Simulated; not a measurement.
Isoelectronic series with 40 electrons, all held in the configuration [Kr] 4d2 5s2, which need not be the ground one along the series. Calculated with a radial shooting solver on a logarithmic mesh with Libxc functionals: scalar-relativistic Kohn-Sham, LDA (Slater exchange, Perdew-Wang correlation), spin-unpolarised, spherical densities, finite nucleus; Fermi nuclear charge, rms radius of each element as measured or else 0.836 A^(1/3) + 0.57 fm. Total energies (hartree) and mean radii <r> (bohr):

ion    E (hartree)      4d      5s      4p      4s
Zr     -3594.55607   2.296   3.695   1.369   1.212
Tc3+   -4278.59894   1.432   2.473   1.134   1.038
Pd6+   -5029.34897   1.121   1.943  0.9700  0.9062
In9+   -5847.48960  0.9380   1.624  0.8495  0.8041
Te12+  -6733.96219  0.8120   1.403  0.7568  0.7226
Cs15+   -7689.8940  0.7185   1.239  0.6830  0.6560
Ce18+   -8716.5536  0.6456   1.111  0.6225  0.6004
Pm21+   -9815.3664  0.5869   1.007  0.5720  0.5532
Gd24+  -10987.8892  0.5384  0.9215  0.5291  0.5125
Ho27+  -12235.9505  0.4975  0.8492  0.4921  0.4771
Yb30+  -13561.4372  0.4626  0.7871  0.4598  0.4459
Ta33+  -14966.5729  0.4323  0.7331  0.4314  0.4182
Os36+  -16453.7100  0.4058  0.6857  0.4063  0.3934
Au39+  -18025.5710  0.3823  0.6436  0.3837  0.3710
Pb42+  -19685.0384  0.3615  0.6060  0.3634  0.3507
At45+  -21435.5199  0.3427  0.5720  0.3451  0.3321
Ra48+  -23280.2725  0.3258  0.5412  0.3283  0.3150
Pa51+  -25224.4415  0.3105  0.5131  0.3130  0.2993
Pu54+  -27271.1891  0.2965  0.4873  0.2990  0.2847
Bk57+  -29428.2718  0.2837  0.4634  0.2860  0.2711
Fm60+  -31699.4613  0.2719  0.4413  0.2740  0.2584

4d drops below 5s between Zr and Tc3+.

Cost: 21 timed runs behind this took 0.13 to 0.15 s of wall time each (median 0.14 s), on one thread (processor not recorded).
